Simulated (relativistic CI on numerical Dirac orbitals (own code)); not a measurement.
## Slater and spin-orbit integrals, No²⁹⁺

Calculated at this level of theory: Dirac-Coulomb-Breit CI, orbitals from a KLI potential per configuration, model QED (radiative potential, 1s self-energy scaled to tabulated hydrogen-like ionisation energies), unscaled Slater integrals (own radial code, finite nucleus).

Slater integrals F^k, G^k are unscaled and averaged over j, outside the closed core [Kr] 4d10 4f14; ζ comes from projecting the Hamiltonian with its Breit term on Σ l·s of the shell.

- 5s²5p⁶5d⁵: F^2(5d,5d) = 165190, F^4(5d,5d) = 114400, ζ(5d) = 68592 cm⁻¹; <r>(5d) = 0.6303, <r^2>(5d) = 0.4466 (bohr units).
- 5s²5p⁶5d⁴5f: F^2(5d,5d) = 165220, F^4(5d,5d) = 114420, ζ(5d) = 68795, F^2(5d,5f) = 155910, F^4(5d,5f) = 106740, G^1(5d,5f) = 192960, G^3(5d,5f) = 124220, G^5(5d,5f) = 90985, ζ(5f) = 11482 cm⁻¹; <r>(5d) = 0.6301, <r^2>(5d) = 0.4462, <r>(5f) = 0.68, <r^2>(5f) = 0.524 (bohr units).
- 5s²5p⁵5d⁶: ζ(5p) = 683260, F^2(5d,5d) = 165270, F^4(5d,5d) = 114450, F^2(5p,5d) = 170600, G^1(5p,5d) = 210640, G^3(5p,5d) = 134780, ζ(5d) = 68866 cm⁻¹; <r>(5p) = 0.5756, <r^2>(5p) = 0.3713, <r>(5d) = 0.6299, <r^2>(5d) = 0.446 (bohr units).

**Question.** Give the Racah parameters of the d shell in 5s²5p⁶5d⁵.

**Answer.** B = F²/49 − 5F⁴/441 = 2074 cm⁻¹ and C = 35F⁴/441 = 9079 cm⁻¹.

Averages of the first 10 configurations, taken without configuration mixing, which lowers the lowest level and can move excited configurations by several eV; other configurations of the list can lie among them:

| Configuration | Parity | States | Average energy above the lowest level (eV) |
| --- | --- | --- | --- |
| 5s²5p⁶5d⁵ | even | 252 | 44.4 |
| 5s²5p⁶5d⁴5f | odd | 2940 | 221.8 |
| 5s²5p⁵5d⁶ | odd | 1260 | 238.8 |
| 5s²5p⁶5d⁴6p | odd | 1260 | 314.1 |
| 5s²5p⁶5d³5f6s | odd | 3360 | 417.8 |
| 5s²5p⁶5d³6s6p | odd | 1440 | 510.4 |
| 5s²5p⁶5d³6s² | even | 120 | 437.6 |
| 5s²5p⁶5d²5f6s² | odd | 630 | 617.7 |
| 5s²5p⁶5d²6s²6p | odd | 270 | 710.6 |
| 5p⁶5d⁷ | even | 120 | 795.2 |

Cost: the calculation behind this took 2.2 s of wall time on one thread of Arm Neoverse N1. The host was shared with other jobs, which can slow a run.
